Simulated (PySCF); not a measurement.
# Spinor energies of Ra (radium, neutral)

Start: [Rn] 7s2. Calculated with PySCF 2.14 in dyall-v3z with one added diffuse shell each of s, p, d, f type (34s30p20d14f, 322 functions): generalised Hartree-Fock with the X2C-1e Hamiltonian and a Gaussian nucleus; spin-orbit coupling (SO) screened by Boettger's factors.

| spinor shell | electrons | ε, screened SO (eV) | weight of nominal j (screened SO) | rms radius, screened SO (bohr) |
| --- | --- | --- | --- | --- |
| 1s1/2 | 2 | -104488.4 | 1.000 | 0.0163 |
| 2s1/2 | 2 | -19367.2 | 1.000 | 0.0661 |
| 2p1/2 | 2 | -18624.4 | 1.000 | 0.0556 |
| 3s1/2 | 2 | -4884.0 | 1.000 | 0.168 |
| 3p1/2 | 2 | -4547.7 | 1.000 | 0.160 |
| 3p3/2 | 4 | -3837.7 | 1.000 | 0.178 |
| 3d3/2 | 4 | -3301.3 | 1.000 | 0.155 |
| 3d5/2 | 6 | -3153.8 | 1.000 | 0.160 |
| 4s1/2 | 2 | -1241.8 | 1.000 | 0.365 |
| 4p1/2 | 2 | -1091.2 | 1.000 | 0.366 |
| 4p3/2 | 4 | -907.84 | 1.000 | 0.402 |
| 4d3/2 | 4 | -664.83 | 1.000 | 0.405 |
| 4d5/2 | 6 | -629.90 | 1.000 | 0.416 |
| 4f5/2 | 6 | -309.25 | 1.000 | 0.417 |
| 4f7/2 | 8 | -300.72 | 1.000 | 0.422 |
| 5s1/2 | 2 | -271.92 | 1.000 | 0.780 |
| 5p1/2 | 2 | -213.44 | 1.000 | 0.820 |
| 5p3/2 | 4 | -173.26 | 1.000 | 0.901 |
| 5d3/2 | 4 | -84.979 | 1.000 | 1.04 |
| 5d5/2 | 6 | -78.965 | 1.000 | 1.08 |
| 6s1/2 | 2 | -44.178 | 1.000 | 1.80 |
| 6p1/2 | 2 | -26.519 | 1.000 | 2.04 |
| 6p3/2 | 4 | -20.139 | 1.000 | 2.31 |
| 7s1/2 | 2 | -4.522 | 1.000 | 5.36 |

Problem. Where does 2p3/2 lie, and what is the 2p spin-orbit splitting (screened SO)?

Solution. At -15544.7 eV, 3079.7 eV above 2p1/2.

```json
{"quantity": "E (hartree)", "screened SO": "-25014.96001"}
{"quantity": "M_J", "screened SO": "0"}
{"quantity": "⟨J²⟩", "screened SO": "0.000"}
{"quantity": "⟨L²⟩", "screened SO": "0.349"}
{"quantity": "⟨S²⟩", "screened SO": "0.349"}
```

Breit and QED terms are absent; they matter most for the inner s and p1/2 levels.

Densities and radii are taken from the X2C orbitals without a picture-change correction, which distorts them close to the nucleus.

Timing: the PySCF run behind this took 40 s of wall time on 8 threads of Intel Xeon 6975P-C. The host was shared with other jobs. Work shared with other runs, such as the integrals, isn't counted.
